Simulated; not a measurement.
Rg, configuration [Rn] 5f14 6d10 7s1 (a chosen configuration; the ground configuration is not known). All-electron calculation, non-relativistic Kohn-Sham, exchange-only PBE, spin-polarised, spherical densities, point nucleus; open shells are filled with parallel spins first (spin-orbit coupling, left out, can overturn this in heavy ions); relativity is left out, which matters for an element this heavy. Program: a radial shooting solver on a logarithmic mesh with Libxc functionals.

Normalised radial functions P(r) = r R(r), r in bohr:

```
   r/bohr * 6s up (the largest magnitude, 1.13, reaches the edge; | marks zero)
0.0004509                             |*
0.0005292                             |*
 0.000626                             |*
0.0007346                             |*
 0.000862                             |*
  0.00102                             |*
 0.001197                             |*
 0.001404                             |*
 0.001661                             | *
 0.001949                             | *
 0.002288                             | *
 0.002706                             | *
 0.003176                             |  *
 0.003727                             |  *
 0.004409                             |  *
 0.005173                             |  *
 0.006071                             |   *
 0.007182                             |   *
 0.008428                             |  *
  0.00989                             |  *
   0.0117                             | *
  0.01373                             | *
  0.01611                             |*
  0.01906                            *|
  0.02237                           * |
  0.02625                         *   |
  0.03105                        *    |
  0.03644                       *     |
  0.04276                        *    |
  0.05058                         *   |
  0.05936                            *|
  0.06965                             | *
   0.0824                             |     *
  0.09669                             |       *
   0.1135                             |      *
   0.1342                             |   *
   0.1575                            *|
   0.1848                      *      |
   0.2187                  *          |
   0.2566                    *        |
   0.3011                          *  |
   0.3562                             |     *
    0.418                             |             *
   0.4906                             |              *
   0.5803                             |       *
    0.681                          *  |
   0.7991              *              |
   0.9453     *                       |
    1.109  *                          |
    1.302     *                       |
     1.54           *                 |
    1.807                 *           |
    2.121                      *      |
    2.509                          *  |
    2.944                            *|
    3.455                             *
    4.087                             *
    4.796                             *
    5.628                             *
    6.658                             *
    7.813                             *
    9.169                             *
    10.85                             *
    12.73                             *
```

6s up: eigenvalue -70.481 eV, 5 radial nodes at r = 0.0172, 0.0629, 0.152, 0.318, 0.655 bohr, <r> = 1.19 bohr, 90 % of the charge inside 1.68 bohr.

Timing: the run behind this took 0.54 s of wall time on one thread (processor not recorded).
